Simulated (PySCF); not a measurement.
PySCF input file for Al(H)2(OH)(SH2) (AlH₅OS), SMILES S.[OH][AlH2] (of its parts, which are bonded in the computed structure), neutral, multiplicity 1, ωB97X/def2-TZVPD. Geometry: PBE-D3(BJ)/def2-TZVP.

```python
import numpy as np
from pyscf import gto, scf, dft, lo
from pyscf.data import radii
from pyscf.prop.polarizability import rks as pol

mol = gto.M(
    atom='''
    Al    0.94597319    0.61500401    0.00752526
    H     1.56302145    0.52816905    1.48445162
    H     1.73309566    0.07396478   -1.27332910
    O    -0.26473577    1.81188342   -0.34151738
    H    -0.60814797    2.36097711    0.37649460
    S    -0.73770259   -1.36790690    0.20441081
    H    -1.16245923   -1.19338414   -1.06980422
    H     0.09796642   -2.37333590   -0.15407506
    ''',
    basis='def2-TZVPD',
    charge=0,
    spin=0,
    max_memory=1600,
    verbose=4,
)
mf = dft.RKS(mol, xc='wb97x').density_fit(auxbasis='def2-universal-jkfit')
mf.grids.level = 3
mf.conv_tol = 1e-10
mf.max_cycle = 100
mf.kernel()
mf.analyze()

# [left out here: the lines that compute and print the populations, bond orders and multipoles]
```

Log of the run:

```
PySCF version 2.14.0

[INPUT] verbose = 4
[INPUT] num. atoms = 8
[INPUT] num. electrons = 42
[INPUT] charge = 0
[INPUT] spin (= nelec alpha-beta = 2S) = 0
[INPUT] symmetry False subgroup None
[INPUT] Mole.unit = angstrom
[INPUT] Symbol           X                Y                Z      unit          X                Y                Z       unit  Magmom
[INPUT]  1 Al     0.945973190000   0.615004010000   0.007525260000 AA    1.787630250281   1.162189144409   0.014220680416 Bohr   0.0
[INPUT]  2 H      1.563021450000   0.528169050000   1.484451620000 AA    2.953682467321   0.998094851972   2.805207006967 Bohr   0.0
[INPUT]  3 H      1.733095660000   0.073964780000  -1.273329100000 AA    3.275076145072   0.139773177064  -2.406243265439 Bohr   0.0
[INPUT]  4 O     -0.264735770000   1.811883420000  -0.341517380000 AA   -0.500278100676   3.423963433440  -0.645374314979 Bohr   0.0
[INPUT]  5 H     -0.608147970000   2.360977110000   0.376494600000 AA   -1.149233106510   4.461600124267   0.711471681378 Bohr   0.0
[INPUT]  6 S     -0.737702590000  -1.367906900000   0.204410810000 AA   -1.394055856482  -2.584969404903   0.386280447801 Bohr   0.0
[INPUT]  7 H     -1.162459230000  -1.193384140000  -1.069804220000 AA   -2.196729575673  -2.255169186000  -2.021636982704 Bohr   0.0
[INPUT]  8 H      0.097966420000  -2.373335900000  -0.154075060000 AA    0.185129703204  -4.484954852598  -0.291159666026 Bohr   0.0

nuclear repulsion = 141.968789515425
number of shells = 70
number of NR pGTOs = 251
number of NR cGTOs = 174
basis = def2-TZVPD
ecp = {}


[settings echo left out]
init E= -718.644997092963
  HOMO = -0.334557470741589  LUMO = -0.00534019523357294  gap/eV = 8.95846
cycle= 1 E= -718.797346904231  delta_E= -0.152  |g|=  0.8  |ddm|= 1.99
  HOMO = -0.213833727874514  LUMO = 0.0237843559736289  gap/eV = 6.46592
cycle= 2 E= -718.761989119374  delta_E= 0.0354  |g|= 0.987  |ddm|= 1.05
  HOMO = -0.369888061576239  LUMO = 0.0310236047668934  gap/eV = 10.90936
[...]
MO #102 energy= 1.19731781663875   occ= 0
MO #103 energy= 1.22577046657622   occ= 0
MO #104 energy= 1.24139613242397   occ= 0
MO #105 energy= 1.27805885715224   occ= 0
MO #106 energy= 1.32893981725668   occ= 0
MO #107 energy= 1.47064034768904   occ= 0
MO #108 energy= 1.51507065276229   occ= 0
MO #109 energy= 1.56727620779094   occ= 0
MO #110 energy= 1.61392174492698   occ= 0
MO #111 energy= 1.66844854816765   occ= 0
MO #112 energy= 1.67812281906425   occ= 0
MO #113 energy= 1.7095546657415    occ= 0
MO #114 energy= 1.75246534331748   occ= 0
MO #115 energy= 1.76461293004902   occ= 0
MO #116 energy= 1.78175226866028   occ= 0
MO #117 energy= 1.83742672754885   occ= 0
MO #118 energy= 1.85298171763831   occ= 0
MO #119 energy= 1.87578626758709   occ= 0
MO #120 energy= 1.89811931539521   occ= 0
MO #121 energy= 1.91403698554439   occ= 0
MO #122 energy= 1.96952008193554   occ= 0
MO #123 energy= 2.01090692876269   occ= 0
MO #124 energy= 2.0398897771276    occ= 0
MO #125 energy= 2.07701722245259   occ= 0
MO #126 energy= 2.10895198340625   occ= 0
MO #127 energy= 2.12808513380509   occ= 0
MO #128 energy= 2.16807421666371   occ= 0
MO #129 energy= 2.19416855613815   occ= 0
MO #130 energy= 2.22665297567678   occ= 0
MO #131 energy= 2.24853868618241   occ= 0
MO #132 energy= 2.27819059931057   occ= 0
MO #133 energy= 2.29247279630668   occ= 0
MO #134 energy= 2.32202265273505   occ= 0
MO #135 energy= 2.33602922782932   occ= 0
MO #136 energy= 2.38419053270922   occ= 0
MO #137 energy= 2.42161566900151   occ= 0
MO #138 energy= 2.51019432875236   occ= 0
MO #139 energy= 2.55210665028843   occ= 0
MO #140 energy= 2.59814161137237   occ= 0
MO #141 energy= 2.66450033170752   occ= 0
MO #142 energy= 2.76488707836981   occ= 0
MO #143 energy= 2.86777258102132   occ= 0
MO #144 energy= 2.89275935171304   occ= 0
MO #145 energy= 2.96591559440041   occ= 0
MO #146 energy= 2.99453723499385   occ= 0
MO #147 energy= 3.00902122659699   occ= 0
MO #148 energy= 3.08100712641932   occ= 0
MO #149 energy= 3.11333684447224   occ= 0
MO #150 energy= 3.18130824506886   occ= 0
MO #151 energy= 3.22354450229203   occ= 0
MO #152 energy= 3.56010318171567   occ= 0
MO #153 energy= 4.01644149016475   occ= 0
MO #154 energy= 5.2818255048314    occ= 0
MO #155 energy= 5.30913595431303   occ= 0
MO #156 energy= 5.36586975848574   occ= 0
MO #157 energy= 5.37948775894198   occ= 0
MO #158 energy= 5.565365069545     occ= 0
MO #159 energy= 5.59166458973028   occ= 0
MO #160 energy= 6.36482738533798   occ= 0
MO #161 energy= 6.59947950326659   occ= 0
MO #162 energy= 6.65492907112611   occ= 0
MO #163 energy= 6.69359024292963   occ= 0
MO #164 energy= 6.86781908554306   occ= 0
MO #165 energy= 7.17468078312803   occ= 0
MO #166 energy= 8.07417953247411   occ= 0
MO #167 energy= 9.09942356074443   occ= 0
MO #168 energy= 9.15176333637024   occ= 0
MO #169 energy= 9.19708701672331   occ= 0
MO #170 energy= 9.57504896080026   occ= 0
MO #171 energy= 9.61706826482484   occ= 0
MO #172 energy= 9.75930896286233   occ= 0
MO #173 energy= 19.4491890037907   occ= 0
MO #174 energy= 43.7793754648039   occ= 0
 ** Mulliken pop on meta-lowdin orthogonal AOs  **
 ** Mulliken pop  **
pop of  0 Al 1s           1.99998
pop of  0 Al 2s           1.99956
pop of  0 Al 3s           0.86618
pop of  0 Al 4s           0.00299
pop of  0 Al 5s           0.00024
pop of  0 Al 6s           0.00022
pop of  0 Al 2px          1.99982
pop of  0 Al 2py          1.99981
pop of  0 Al 2pz          1.99984
pop of  0 Al 3px          0.40481
pop of  0 Al 3py          0.30244
pop of  0 Al 3pz          0.74647
pop of  0 Al 4px          0.00541
pop of  0 Al 4py          0.00388
pop of  0 Al 4pz          0.00602
pop of  0 Al 5px          0.00040
pop of  0 Al 5py          0.00029
pop of  0 Al 5pz          0.00040
pop of  0 Al 6px          0.00034
pop of  0 Al 6py          0.00029
pop of  0 Al 6pz          0.00028
pop of  0 Al 3dxy         0.00582
pop of  0 Al 3dyz         0.00515
pop of  0 Al 3dz^2        0.00666
pop of  0 Al 3dxz         0.00661
pop of  0 Al 3dx2-y2      0.01049
pop of  0 Al 4dxy         0.00052
pop of  0 Al 4dyz         0.00023
pop of  0 Al 4dz^2        0.00061
pop of  0 Al 4dxz         0.00064
pop of  0 Al 4dx2-y2      0.00007
pop of  0 Al 5dxy         0.00106
pop of  0 Al 5dyz         0.00064
pop of  0 Al 5dz^2        0.00108
pop of  0 Al 5dxz         0.00119
pop of  0 Al 5dx2-y2      0.00082
pop of  0 Al 4f-3         0.00038
pop of  0 Al 4f-2         0.00059
pop of  0 Al 4f-1         0.00015
pop of  0 Al 4f+0         0.00027
pop of  0 Al 4f+1         0.00077
pop of  0 Al 4f+2         0.00008
pop of  0 Al 4f+3         0.00080
pop of  1 H 1s            1.18197
pop of  1 H 2s            0.00072
pop of  1 H 3s            0.00130
pop of  1 H 2px           0.00091
pop of  1 H 2py           0.00049
pop of  1 H 2pz           0.00202
pop of  1 H 3px           0.00076
pop of  1 H 3py           0.00066
pop of  1 H 3pz           0.00088
pop of  2 H 1s            1.17707
pop of  2 H 2s            0.00045
pop of  2 H 3s            0.00111
pop of  2 H 2px           0.00104
pop of  2 H 2py           0.00035
pop of  2 H 2pz           0.00192
pop of  2 H 3px           0.00078
pop of  2 H 3py           0.00067
pop of  2 H 3pz           0.00076
pop of  3 O 1s            1.99996
pop of  3 O 2s            1.63532
pop of  3 O 3s            0.00232
pop of  3 O 4s            0.00126
pop of  3 O 5s            0.00089
pop of  3 O 6s            0.00023
pop of  3 O 2px           1.77037
pop of  3 O 2py           1.68724
pop of  3 O 2pz           1.68313
pop of  3 O 3px           0.00542
pop of  3 O 3py           0.00478
pop of  3 O 3pz           0.00598
pop of  3 O 4px           0.00105
pop of  3 O 4py           0.00073
pop of  3 O 4pz           0.00099
pop of  3 O 5px           0.00110
pop of  3 O 5py           0.00074
pop of  3 O 5pz           0.00092
pop of  3 O 3dxy          0.00135
pop of  3 O 3dyz          0.00282
pop of  3 O 3dz^2         0.00301
pop of  3 O 3dxz          0.00212
pop of  3 O 3dx2-y2       0.00029
pop of  3 O 4dxy          0.00032
pop of  3 O 4dyz          0.00040
pop of  3 O 4dz^2         0.00062
pop of  3 O 4dxz          0.00040
pop of  3 O 4dx2-y2       0.00004
pop of  3 O 5dxy          0.00050
pop of  3 O 5dyz          0.00041
pop of  3 O 5dz^2         0.00019
pop of  3 O 5dxz          0.00027
pop of  3 O 5dx2-y2       0.00013
pop of  3 O 4f-3          0.00015
pop of  3 O 4f-2          0.00025
pop of  3 O 4f-1          0.00020
pop of  3 O 4f+0          0.00002
pop of  3 O 4f+1          0.00008
pop of  3 O 4f+2          0.00006
pop of  3 O 4f+3          0.00016
pop of  4 H 1s            0.64898
pop of  4 H 2s            0.00515
pop of  4 H 3s            0.00504
pop of  4 H 2px           0.00289
pop of  4 H 2py           0.00271
pop of  4 H 2pz           0.00238
pop of  4 H 3px           0.00052
pop of  4 H 3py           0.00050
pop of  4 H 3pz           0.00095
pop of  5 S 1s            1.99999
pop of  5 S 2s            1.99971
pop of  5 S 3s            1.65912
pop of  5 S 4s            0.00162
pop of  5 S 5s            0.00062
pop of  5 S 6s            0.00025
pop of  5 S 2px           1.99990
pop of  5 S 2py           1.99989
pop of  5 S 2pz           1.99988
pop of  5 S 3px           1.52028
pop of  5 S 3py           1.41097
pop of  5 S 3pz           1.36247
pop of  5 S 4px           0.00522
pop of  5 S 4py           0.00648
pop of  5 S 4pz           0.00559
pop of  5 S 5px           0.00053
pop of  5 S 5py           0.00048
pop of  5 S 5pz           0.00027
pop of  5 S 6px           0.00018
pop of  5 S 6py           0.00015
pop of  5 S 6pz           0.00013
pop of  5 S 7px           0.00004
pop of  5 S 7py           0.00008
pop of  5 S 7pz           0.00005
pop of  5 S 3dxy          0.00898
pop of  5 S 3dyz          0.00388
pop of  5 S 3dz^2         0.01259
pop of  5 S 3dxz          0.00534
pop of  5 S 3dx2-y2       0.00142
pop of  5 S 4dxy          0.00069
pop of  5 S 4dyz          0.00022
pop of  5 S 4dz^2         0.00069
pop of  5 S 4dxz          0.00086
pop of  5 S 4dx2-y2       0.00092
pop of  5 S 5dxy          0.00013
pop of  5 S 5dyz          0.00018
pop of  5 S 5dz^2         0.00016
pop of  5 S 5dxz          0.00014
pop of  5 S 5dx2-y2       0.00035
pop of  5 S 4f-3          0.00012
pop of  5 S 4f-2          0.00021
pop of  5 S 4f-1          0.00007
pop of  5 S 4f+0          0.00008
pop of  5 S 4f+1          0.00042
pop of  5 S 4f+2          0.00004
pop of  5 S 4f+3          0.00030
pop of  6 H 1s            0.85268
pop of  6 H 2s            0.00699
pop of  6 H 3s            0.00145
pop of  6 H 2px           0.00147
pop of  6 H 2py           0.00047
pop of  6 H 2pz           0.00387
pop of  6 H 3px           0.00035
pop of  6 H 3py           0.00123
pop of  6 H 3pz           0.00079
pop of  7 H 1s            0.85910
pop of  7 H 2s            0.00729
pop of  7 H 3s            0.00139
pop of  7 H 2px           0.00217
pop of  7 H 2py           0.00329
pop of  7 H 2pz           0.00030
pop of  7 H 3px           0.00068
pop of  7 H 3py           0.00015
pop of  7 H 3pz           0.00120
 [note: PySCF takes these on meta-Lowdin orbitals]
 ** Mulliken atomic charges  **
charge of    0Al =      0.61571
charge of    1H =     -0.18971
charge of    2H =     -0.18413
charge of    3O =     -0.81623
charge of    4H =      0.33087
charge of    5S =     -0.01167
charge of    6H =      0.13071
charge of    7H =      0.12445
Dipole moment(X, Y, Z, Debye): -1.61712, -2.66178,  0.46308
Mulliken charges [ 0.4576 -0.196  -0.1771 -0.5115  0.2806 -0.3555  0.2532  0.2486] spin [0. 0. 0. 0. 0. 0. 0. 0.]
lowdin charges [ 0.1743 -0.1125 -0.1054 -0.3173  0.0152  0.5878 -0.1173 -0.1248] spin [0. 0. 0. 0. 0. 0. 0. 0.]
meta_lowdin charges [ 0.6157 -0.1897 -0.1841 -0.8162  0.3309 -0.0117  0.1307  0.1245] spin [0. 0. 0. 0. 0. 0. 0. 0.]
IAO charges [ 0.7724 -0.2523 -0.2449 -0.8667  0.352  -0.0092  0.1279  0.1208] spin [0. 0. 0. 0. 0. 0. 0. 0.]
bond order Al1-H2: Mayer 0.901, Wiberg (Lowdin) 0.832
bond order Al1-H3: Mayer 0.926, Wiberg (Lowdin) 0.823
bond order Al1-O4: Mayer 1.100, Wiberg (Lowdin) 1.632
bond order H2-O4: Mayer 0.021, Wiberg (Lowdin) 0.140
bond order H3-O4: Mayer 0.003, Wiberg (Lowdin) 0.148
bond order Al1-H5: Mayer 0.036, Wiberg (Lowdin) 0.173
bond order O4-H5: Mayer 0.939, Wiberg (Lowdin) 1.293
bond order Al1-S6: Mayer 0.324, Wiberg (Lowdin) 0.786
bond order H2-S6: Mayer 0.008, Wiberg (Lowdin) 0.116
bond order H3-S6: Mayer 0.010, Wiberg (Lowdin) 0.120
bond order O4-S6: Mayer 0.005, Wiberg (Lowdin) 0.169
bond order S6-H7: Mayer 0.904, Wiberg (Lowdin) 1.277
bond order S6-H8: Mayer 0.907, Wiberg (Lowdin) 1.293
bond order H7-H8: Mayer -0.004, Wiberg (Lowdin) 0.157
dipole / D [-1.6171 -2.6618  0.4631] traceless quadrupole (Buckingham) / D A [[-2.9756 -0.0846  0.3666]
 [-0.0846  7.0239  6.2657]
 [ 0.3666  6.2657 -4.0484]]
ESP charges [ 0.8114 -0.302  -0.3061 -0.7592  0.3707 -0.1713  0.1908  0.1657]
Isotropic polarizability 58.1829005067
Polarizability anisotropy 5.84318282144
 [note: PySCF takes this from the diagonal elements only (58.12, 61.59, 54.84 bohr^3); the xy element is 4.78 bohr^3 in these axes, so the rotation-invariant anisotropy is considerably larger]
```

The calculation finished and met its thresholds.
